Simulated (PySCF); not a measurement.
Cartesian coordinates (Å):
```xyz
5

Al    -0.9618    -0.0974    -0.0058
Ge     1.3888    -0.8086     0.3998
Cl     2.8039     0.7678    -0.1828
H     -1.2160     1.3343    -0.6083
H     -2.0150    -1.1960     0.3970
```
Charge 0, spin multiplicity 3.

### Question
What highest occupied spin orbital, total energy and dipole moment does B3LYP-D3(BJ)/def2-TZVP run with PySCF give?

### Answer

```yaml
highest_occupied_spin_orbital: -5.53 eV
total_energy: -2780.9367 Ha
dipole_moment: 1.91 D
```
